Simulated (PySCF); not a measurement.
A side-by-side comparison of computed properties.

First species: N-methylisoamylamine, C₆H₁₅N.
SMILES: `CNCCC(C)C`

Second species: C3H5NO2Si.
SMILES: `[SiH3]Oc1ccon1`

Levels: PBE0/def2-SVPD for dipole moment, HOMO energy, LUMO energy, HOMO–LUMO gap, static isotropic polarisability and electronic spatial extent ⟨r²⟩ about the centre of nuclear charge; TDDFT PBE0/def2-SVPD for lowest singlet excitation; TDA PBE0/def2-SVPD for lowest triplet excitation (Tamm–Dancoff); GFN2-xTB for rotational constant A and rotational constant C. Geometries: GFN2-xTB. Each species is one conformer at its optimised geometry, gas phase, non-relativistic unless stated. Electronic properties by PySCF.

Dipoles, sizes and rotational constants follow the conformer. The torsions of the flexible species, by atom-mapped SMILES:
- `[CH3:1][NH:2][CH2:3][CH2:4][CH:5]([CH3:6])[CH3:7]`: C1–N2–C3–C4 -67°, N2–C3–C4–C5 -171°, C3–C4–C5–C6 -67°
- `[SiH3:1][O:2][c:3]1[cH:4][cH:5][o:6][n:7]1`: Si1–O2–C3–C4 180°

```json
{"property": "dipole moment", "column X": "1.87 D", "column Y": "1.00 D"}
{"property": "HOMO energy", "column X": "-7.70 eV", "column Y": "-6.18 eV"}
{"property": "LUMO energy", "column X": "-0.42 eV", "column Y": "0.75 eV"}
{"property": "HOMO–LUMO gap", "column X": "7.28 eV", "column Y": "6.93 eV"}
{"property": "lowest singlet excitation", "column X": "6.44 eV", "column Y": "5.76 eV"}
{"property": "lowest triplet excitation (Tamm–Dancoff)", "column X": "4.42 eV", "column Y": "5.58 eV"}
{"property": "static isotropic polarisability", "column X": "71.0 au", "column Y": "83.6 au"}
{"property": "electronic spatial extent ⟨r²⟩ about the centre of nuclear charge", "column X": "963 bohr²", "column Y": "1212 bohr²"}
{"property": "rotational constant A", "column X": "7.541 GHz", "column Y": "5.214 GHz"}
{"property": "rotational constant C", "column X": "1.171 GHz", "column Y": "1.072 GHz"}
```

**Question.** Which column belongs to which species?

**Answer.** Column X is the second species and column Y the first. The first has 22 atoms and 58 electrons, the second 12 and 60.

**Question.** How does each property change from the first species to the second?

**Answer.** dipole moment +0.87 D; HOMO energy -1.52 eV; LUMO energy -1.17 eV; HOMO–LUMO gap +0.35 eV; lowest singlet excitation +0.68 eV; lowest triplet excitation (Tamm–Dancoff) -1.16 eV; static isotropic polarisability -12.6 au; electronic spatial extent ⟨r²⟩ about the centre of nuclear charge -249 bohr²; rotational constant A +2.327 GHz; rotational constant C +0.099 GHz.

On the first: The vertical singlet–triplet gap S1 − T1 is 0.18 eV (TDDFT singlet less Tamm–Dancoff triplet; S1: HOMO→LUMO, weight 0.73; T1: HOMO→LUMO, weight 0.60). The polarisability is 12.39 Å³ as a volume (1 au = 0.148185 Å³), or 1.44 au for each of the 58 electrons.

On the second: The 6 singlets span 6.44 to 7.45 eV, and their oscillator strengths add up to 0.20. The polarisability is 10.51 Å³ as a volume (1 au = 0.148185 Å³), or 1.18 au for each of the 60 electrons.

Cost: of two timed runs behind this (TDDFT PBE0/def2-SVPD; inputs of 12 to 22 atoms), the shorter took 24 s of wall time and the longer 94 s, on one thread of Arm Neoverse N1 or Arm Neoverse V1. The hosts were shared with other jobs, which can slow a run.
